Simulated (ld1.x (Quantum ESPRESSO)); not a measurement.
**Logarithmic derivatives: calcium (Ca), TM**

ld1.x (Quantum ESPRESSO) 7.5 input, shortened:

```
&input
   title='Ca', zed=20., rel=1, dft='PZ', iswitch=3,
   config='[Ar] 3d0 4s1 4p0'
 /
 &inputp
   pseudotype=2, tm=.true., lloc=2,
   nlcc=.true.
 /
3
3S  1  0   2.00   0.00  1.15  1.15  0.0
3P  2  1   6.00   0.00  1.55  1.55  0.0
3D  3  2   0.00   0.00  2.10  2.10  0.0
 &test
   configts(1)='3s2 3p6 3d0 4s1 4p0'
 /
```

Occupied shells without a wave of their own: 4s. They enter only through the test configuration that unscreens the potential, and ld1.x also counts them in the model core charge.

The phase is arctan(r·u′/u) with u = r·R(r), unwrapped; energies in Ry, scanned from -6 to 5 Ry. A pole is an energy at which the radial function vanishes at the test radius. The pseudo phase is shifted by a multiple of π to meet the all-electron one at the reference energy, and phase errors are pseudo minus all-electron; the curves can meet again beyond the range given. Levels narrower than the energy grid can be missing from the lists of poles.

Q: For each channel, where are the poles, and over which energies does the pseudopotential scatter like the atom?

A:

```
channel  radius (bohr)  reference energy (Ry)  poles, all-electron  poles, pseudo  unbroken range about the reference energy with phases within 0.05 rad  phase error 1 Ry above the reference energy (rad)
      s           2.31                  -3.95          -3.76, 4.52    -3.76, 2.78                                                              below 0.2                                             +0.004
      p           2.31                  -2.57                -2.25          -2.24                                                              below 0.3                                             +0.007
      d           2.31                  -0.63                 0.09           0.12                                                              below 1.1                                             +0.021
```

ld1.x takes every shell without a wave as core, so the model core holds the 4s electrons as well and exchange and correlation see them twice. This cancels in the reference configuration, but the file is broken for other ones, and its errors say nothing about a proper core correction.

Phases in the p channel:

```
E (Ry)  all-electron  pseudo
 -6.00         1.362   1.364
 -5.74         1.355   1.356
 -5.48         1.347   1.348
 -5.22         1.337   1.339
 -4.96         1.326   1.328
 -4.70         1.313   1.315
 -4.44         1.297   1.300
 -4.18         1.276   1.279
 -3.92         1.248   1.252
 -3.66         1.207   1.211
 -3.40         1.137   1.143
 -3.14         0.985   0.993
 -2.88         0.424   0.437
 -2.62        -1.075  -1.075
 -2.36        -1.499  -1.497
 -2.10        -1.632  -1.629
 -1.84        -1.702  -1.697
 -1.58        -1.750  -1.744
 -1.32        -1.790  -1.782
 -1.06        -1.828  -1.817
 -0.80        -1.867  -1.853
 -0.54        -1.910  -1.892
 -0.28        -1.961  -1.937
 -0.02        -2.026  -1.992
  0.24        -2.111  -2.063
  0.50        -2.231  -2.160
  0.76        -2.409  -2.301
  1.02        -2.683  -2.516
  1.28        -3.078  -2.844
  1.54        -3.519  -3.280
  1.80        -3.873  -3.701
  2.06        -4.108  -4.002
  2.32        -4.261  -4.198
  2.58        -4.365  -4.326
  2.84        -4.439  -4.416
  3.10        -4.495  -4.481
  3.36        -4.538  -4.532
  3.62        -4.572  -4.572
  3.88        -4.601  -4.605
  4.14        -4.626  -4.633
  4.40        -4.647  -4.657
  4.66        -4.666  -4.679
  4.92        -4.682  -4.699
```

The run behind this took 1.3 s (wall time) on one thread (processor not recorded).
